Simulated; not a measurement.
Cl+, 16 electrons, occupied as [Ne] 3s2 3p4 (the NIST ground configuration). Method: non-relativistic Kohn-Sham, SCAN, spin-polarised, spherical densities, point nucleus; open shells are filled with parallel spins first; meta-GGA in the generalised Kohn-Sham scheme; computed with a radial shooting solver on a logarithmic mesh with Libxc functionals.

Normalised radial functions P(r) = r R(r), r in bohr:

r	2s down	3s down	3p down
0.003761	0.1348	0.0435	0.0006
0.00539	0.1878	0.0607	0.0013
0.007788	0.2603	0.0840	0.0026
0.01116	0.3516	0.1135	0.0052
0.016	0.4622	0.1491	0.0103
0.02312	0.5860	0.1889	0.0203
0.03314	0.6935	0.2231	0.0384
0.0475	0.7402	0.2368	0.0700
0.06808	0.6533	0.2059	0.1215
0.09836	0.3425	0.1003	0.1982
0.141	-0.2130	-0.0848	0.2896
0.2021	-0.9080	-0.3048	0.3647
0.292	-1.4635	-0.4365	0.3592
0.4185	-1.5236	-0.3114	0.1986
0.5998	-1.0728	0.1064	-0.1301
0.8597	-0.4762	0.6283	-0.5306
1.242	-0.1136	0.8952	-0.7912
1.78	-0.0137	0.7254	-0.7387
2.552	-0.0006	0.3554	-0.4599
3.687	0.0000	0.0920	-0.1757
5.285	0.0000	0.0108	-0.0373

2s down: eigenvalue -268.86 eV, 1 radial node at r = 0.125 bohr, <r> = 0.444 bohr, 90 % of the charge inside 0.694 bohr. 3s down: eigenvalue -31.152 eV, 2 radial nodes at r = 0.122, 0.556 bohr, <r> = 1.51 bohr, 90 % of the charge inside 2.28 bohr. 3p down: eigenvalue -18.118 eV, 1 radial node at r = 0.529 bohr, <r> = 1.73 bohr, 90 % of the charge inside 2.69 bohr.

The run behind this needed 0.22 s of wall time on one thread (processor not recorded).
